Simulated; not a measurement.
nido-2,3-C2B4H8 (Et for H, site b on B) (C4H12B4): single points at one geometry.

```yaml
crystal:
  periodic: [false, false, false]
  atoms:
    - {symbol: C, position_ang: [-1.086852, -2.262911, -0.162833]}
    - {symbol: B, position_ang: [-1.420176, -1.034006, 0.696678]}
    - {symbol: B, position_ang: [0.593447, -0.682793, -1.156337]}
    - {symbol: B, position_ang: [-0.252745, 0.220658, 0.151380]}
    - {symbol: B, position_ang: [0.306956, -1.410219, 0.447227]}
    - {symbol: C, position_ang: [-0.044324, -2.079904, -1.124580]}
    - {symbol: H, position_ang: [-1.381912, -3.284950, 0.125639]}
    - {symbol: H, position_ang: [-2.068796, -0.984585, 1.714276]}
    - {symbol: H, position_ang: [1.623570, -0.346000, -1.688624]}
    - {symbol: C, position_ang: [0.130442, 1.613252, 0.819113]}
    - {symbol: C, position_ang: [0.844857, 2.602943, -0.112167]}
    - {symbol: H, position_ang: [0.779308, 1.387886, 1.693250]}
    - {symbol: H, position_ang: [-0.778307, 2.084987, 1.250769]}
    - {symbol: H, position_ang: [1.113353, 3.544154, 0.409277]}
    - {symbol: H, position_ang: [1.781078, 2.172145, -0.522458]}
    - {symbol: H, position_ang: [0.209252, 2.878608, -0.980075]}
    - {symbol: H, position_ang: [1.113069, -1.808151, 1.250002]}
    - {symbol: H, position_ang: [0.447404, -2.963998, -1.562046]}
    - {symbol: H, position_ang: [-1.617138, 0.057395, -0.018165]}
    - {symbol: H, position_ang: [-0.292477, 0.295519, -1.230338]}
basis:
  gaussian: {orbitals: def2-TZVP, initial_orbitals: start.molden}
hamiltonian: {xc: pbe, dispersion: d4}
scf: {omitted_lower_state_checks: [starts]}
output: {orbitals: {seedname: orbitals}}
```

The file start.molden holds the orbitals of an earlier run on this structure, at another level or in another basis.

```sh
$ dft run in.yaml --threads 2 --pin off --events-out ev --progress --plain --max-ram 32768MiB --backend cuda --devices 0, --max-vram 18GiB
```

It prints (some lines left out):

```
Functional definition: PBE
1924 factors; their error is unknown
mean field evaluation 1: about -7041.0113 eV, gradient 1.0e1 eV
mean field evaluation 2: about -7041.1367 eV, gradient 1.2e-1 eV
mean field evaluation 4: about -7041.0891 eV, gradient 6.3e-4 eV
mean field -7041.08911475 eV, -258.7552523453 hartree, gradient 2.1e-5 eV, S^2 0.000000; 0 other end points of the search recorded, 0 dependent functions left out
reference -7041.08917361 eV, -258.7552545086 hartree; 28, 28 occupied and 292, 292 virtual orbitals, 1924 factors
Total energy: -7041.59381329 eV, -258.7737996745 hartree
Checks for a lower state left out: starts
```

Hardware: 2 threads of AMD EPYC 7R13 on a shared host and a share (18 GiB) of an NVIDIA H100 80GB HBM3. Wall time 15 s, peak host memory 0.84 GiB.

As the first input, with `gaussian: {orbitals: def2-SVP, initial_orbitals: start.molden}`, `hamiltonian: {xc: pbe0, dispersion: d4}` (abridged; 17 s):

```
Functional definition: PBE0
mean field -7035.55395545 eV, -258.5518389929 hartree, gradient 1.2e-5 eV, S^2 0.000000
Total energy: -7035.98143110 eV, -258.5675484336 hartree
Checks for a lower state left out: starts
```

First input, but with `hamiltonian: {xc: {name: wB97X-V}}` (abridged; 15 s):

```
Functional definition: wB97X-V
mean field -7050.12546049 eV, -259.0873319263 hartree, gradient 2.2e-5 eV, S^2 0.000000
Total energy: -7050.12545765 eV, -259.0873318220 hartree
Checks for a lower state left out: starts
```

The first input with `hamiltonian: {xc: hf}` (abridged; 14 s):

```
Functional definition: HF
mean field -7000.01545900 eV, -257.2458233375 hartree, gradient 1.6e-5 eV, S^2 0.000000
Total energy: -7000.01545900 eV, -257.2458233375 hartree
Checks for a lower state left out: starts
```

The first input with `gaussian: {orbitals: def2-SVP, initial_orbitals: start.molden}` (abridged; 13 s):

```
Functional definition: PBE
mean field -7033.75782945 eV, -258.4858325799 hartree, gradient 2.5e-5 eV, S^2 0.000000
Total energy: -7034.26251331 eV, -258.5043793699 hartree
Checks for a lower state left out: starts
```

First input, but with `hamiltonian: {xc: pbe0, dispersion: d4}` (abridged; 15 s):

```
Functional definition: PBE0
mean field -7042.69225575 eV, -258.8141666905 hartree, gradient 2.4e-5 eV, S^2 0.000000
Total energy: -7043.11973974 eV, -258.8298764373 hartree
Checks for a lower state left out: starts
```

The first input with `hamiltonian: {xc: pbe}`, `correlation: {method: rpa}` and without the key `output` (abridged; 15 s):

```
Functional definition: PBE
mean field -7041.08899864 eV, -258.7552480784 hartree, gradient 3.5e-6 eV, S^2 0.000000
8 core orbitals not correlated: weight in the atoms' cores, before any rotation towards them, 1.000 or more for the frozen orbitals, at most 0.000 for the correlated occupied ones
Total energy: -7049.12107830 eV, -259.0504215616 hartree
Checks for a lower state left out: starts
```

Geometry: PBE-D4/def2-SVP.

Correlated methods freeze 8 core orbitals.
